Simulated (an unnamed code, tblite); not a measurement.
Removing an electron: GaH2(NCS) (CH₂GaNS). The state is a singlet with charge 0. Geometry: PBE0-D4/def2-SVP. The unnamed code, gas phase; energy differences of separate SCF runs; the oxidised species was run as a doublet alone.

Cartesian coordinates in Å:
```
Ga -0.6953 -0.9222 0.7279
H 0.1262 -2.1777 1.1352
H -2.1771 -0.5479 1.0124
N 0.2398 0.3247 -0.2513
C 0.8500 1.1298 -0.8898
S 1.6564 2.1933 -1.7344
```

The xTB rows come from tblite. Correlated methods freeze 16 core orbitals; core or outer-core shells of Ga are correlated, in sets that lack core-valence functions.

```
              level  −HOMO (eV)  vertical IE (eV)  −LUMO (eV)  HOMO–LUMO gap (eV)                                     remarks
      HF/def2-TZVPP           –              8.00           –                   –  spin-contaminated (⟨S²⟩ 0.94) (+1 doublet)
   PBE-D4/def2-TZVP        6.03              9.04        2.99                3.05                                           –
r2SCAN-D4/def2-TZVP        6.27              9.11        2.74                3.53                                           –
  PBE0-D4/def2-TZVP        7.12              9.17        2.24                4.88                                           –
```

(1) Estimate the rows for GFN1-xTB, GFN2-xTB, CCSD/def2-TZVPP, CCSD(T)/def2-TZVPP.

Results:

(1) 
```
             level  −HOMO (eV)  vertical IE (eV)  −LUMO (eV)  HOMO–LUMO gap (eV)                                     remarks
          GFN1-xTB       10.58             14.13        6.57                4.01                                           –
          GFN2-xTB       10.90             13.88        7.12                3.78                                           –
   CCSD/def2-TZVPP           –              9.04           –                   –  spin-contaminated (⟨S²⟩ 0.94) (+1 doublet)
CCSD(T)/def2-TZVPP           –              9.16           –                   –  spin-contaminated (⟨S²⟩ 0.94) (+1 doublet)
```

Run but left out: MP2/def2-TZVPP (charge +1 doublet: ⟨S²⟩ 0.94, where a pure state has 0.75).  Raw xTB energy differences between charge states are shifted by several eV; the methods need an empirical correction for them.

Wall-clock times with 6 atoms in the input: PBE-D4/def2-TZVP single point in the unnamed code (2 runs), 1.1 to 1.3 s each on 4 threads; r2SCAN-D4/def2-TZVP single point in the unnamed code (2 runs), 1.6 to 2.7 s each on 4 threads; PBE0-D4/def2-TZVP single point in the unnamed code (2 runs), 1.1 to 4.2 s each on 4 threads; CCSD(T)/def2-TZVPP single point in the unnamed code (2 runs), 20 s to 2.5 min each on 4 threads. They ran on Intel Xeon Platinum 8488C. The times give a sense of scale, and aren't a controlled comparison. The hosts were shared, and the unnamed code was a development build.
